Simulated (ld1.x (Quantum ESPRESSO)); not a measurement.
# Pseudopotential generation for Rn (Z = 86): ultrasoft, BP86, scalar-relativistic.

ld1.x (Quantum ESPRESSO) 7.5 was run on this input:

```
&input
   title='Rn', zed=86., rel=1, dft='BP', iswitch=3,
   config='[Xe] 4f14 5d10 6s2 6p6',
   nld=3, rlderiv=1.75, eminld=-5.0, emaxld=5.0, deld=0.02
 /
 &inputp
   pseudotype=3, tm=.true., lloc=-1, rcloc=1.40,
   nlcc=.true.,
   file_pseudopw='Rn.UPF', file_wfcaegen='ae.wfc', file_wfcncgen='nc.wfc', file_beta='beta', file_chi='chi', file_wfcusgen='us.wfc'
 /
6
6S  1  0   2.00   0.00  1.10  1.40  0.0
6S  1  0   0.00  -0.90  1.10  1.40  0.0
6P  2  1   6.00   0.00  0.80  1.05  0.0
6P  2  1   0.00   4.40  0.80  1.05  0.0
5D  3  2  10.00   0.00  1.40  1.60  0.0
5D  3  2   0.00   1.55  1.40  1.60  0.0
 &test
   configts(1)='5d10 6s2 6p6'
 /
```

Command:

```bash
ld1.x < Rn.in > Rn.out
```

Output (shortened: banner, matrices, multipoles, cross overlaps and the repeated all-electron block are left out):

```
[... start of the log left out ...]

       Warning: n=1, l=0 expected 0 nodes, found 1
       Setting wfc to zero for this iteration
       (This warning will only be printed once per wavefunction)

       Zero norm: self consistency problem; state:  2 (l=  0, j=0.0)

       Warning: n=2, l=1 expected 0 nodes, found 1
       Setting wfc to zero for this iteration
       (This warning will only be printed once per wavefunction)

       Zero norm: self consistency problem; state:  3 (l=  1, j=0.0)

     ------------------- End of pseudopotential generation -------------------

     Computing logarithmic derivative in   1.75843

       Warning: n=3, l=2 expected 0 nodes, found 1
       Setting wfc to zero for this iteration
       (This warning will only be printed once per wavefunction)

       Zero norm: self consistency problem; state:  1 (l=  2, j=0.0)
       Zero norm: self consistency problem; state:  2 (l=  0, j=0.0)
       Zero norm: self consistency problem; state:  3 (l=  1, j=0.0)
       Zero norm: self consistency problem; state:  1 (l=  2, j=0.0)
       Zero norm: self consistency problem; state:  2 (l=  0, j=0.0)
       Zero norm: self consistency problem; state:  3 (l=  1, j=0.0)
       Zero norm: self consistency problem; state:  1 (l=  2, j=0.0)
       Zero norm: self consistency problem; state:  3 (l=  1, j=0.0)

 %%%%%%%%%%%%%%%%%%%%%%%%%%%%%%%%%%%%%%%%%%%%%%%%%%%%%%%%%%%%%%%%%%%%%%%%%%%%%%
     Error in routine chargeps (1):
     negative rho
 %%%%%%%%%%%%%%%%%%%%%%%%%%%%%%%%%%%%%%%%%%%%%%%%%%%%%%%%%%%%%%%%%%%%%%%%%%%%%%

     stopping ...
```

The run stopped because the pseudo-density turned negative during the self-consistent test, most likely because a state had been found with a wrong node count and its wave set to zero before.

The run took about 0.61 s on one core of a shared server CPU.
